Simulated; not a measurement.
Reactions of CH7FO2Si2, SMILES `CO[SiH](F)O[SiH3]`.

Isolated molecules relaxed with PBE0-D4/def2-TZVP; ΔE leaves out vibrations. CBS: MP2 limit from def2 TZ/QZ plus the TZ coupled-cluster correction, frozen cores. This one scheme is used for every species. Functionals use def2-TZVPP. For Br, Ga, Se outer-core shells are correlated without core-valence functions, which leaves a few kJ/mol of doubt a bond. Scalar relativity is left out up to krypton. Each species was taken in one conformer, which may not be the lowest.

```csv
reaction,ωB97X-V (kJ/mol),B2PLYP (kJ/mol),HF/CBS(def2) (kJ/mol)
`CO[SiH](F)O[SiH3]` + `O[SiH](F)F` → `F[SiH](F)O[SiH3]` + `CO[SiH](O)F`,1,0,-1
`CO[SiH](F)O[SiH3]` + `CCB(S)Br` → `CO[SiH](Br)O[SiH3]` + `CCB(F)S`,-4,1,-3
`CO[SiH](F)O[SiH3]` + H₂Se → `CO[SiH](F)[SeH]` + `O[SiH3]`,77,80,103
`CO[SiH](F)O[SiH3]` + `C[SiH](C)S[SiH2]Cl` → `CO[SiH](F)S[SiH2]Cl` + `C[SiH](C)O[SiH3]`,24,23,23
`CO[SiH](F)O[SiH3]` + `F[SiH2]CC[SiH3]` → `CO[SiH](F)CC[SiH2]F` + `[SiH3]O[SiH3]`,20,22,25
`CO[SiH](F)O[SiH3]` + CH₃OH → `CO[SiH](F)OC` + `O[SiH3]`,17,17,25
`CO[SiH](F)O[SiH3]` + `COBS` → `[SiH3]OBS` + `CO[SiH](F)OC`,26,28,31
`CO[SiH](F)O[SiH3]` + `F[Si](F)(Cl)O[SiH2]Cl` → `CO[SiH](F)O[SiH2]Cl` + `F[Si](F)(Cl)O[SiH3]`,0,-1,-2
`CO[SiH](F)O[SiH3]` + `C[O][Ga]([OH])[SH]` → `C[O][Ga]([SH])[O][SiH3]` + `CO[SiH](O)F`,4,5,5
```

Give the CCSD(T)/CBS values in the same order. (Estimate.)

The program gave: 1, 5, 76, 26, 24, 19, 27, 0, 5 kJ/mol.

Largest T1 diagnostic: 0.014, for `C[O][Ga]([OH])[SH]`.

Wall times of runs on species here (3 to 18 atoms): PBE0-D4/def2-TZVPP single point (25 runs), 0.56 to 17 s each on 2 to 4 threads, plus one NVIDIA H100 GPU for 10 of the runs; PBE0-D4/def2-TZVP vibrational analysis (15 runs), 4.5 s to 3.9 min each on 2 to 4 threads, plus one NVIDIA H100 GPU for one of the runs. They ran on various AMD EPYC, Arm Neoverse and Intel Xeon processors (where recorded). Some hosts and some GPUs were shared, so the times are rough. The program was a development build.
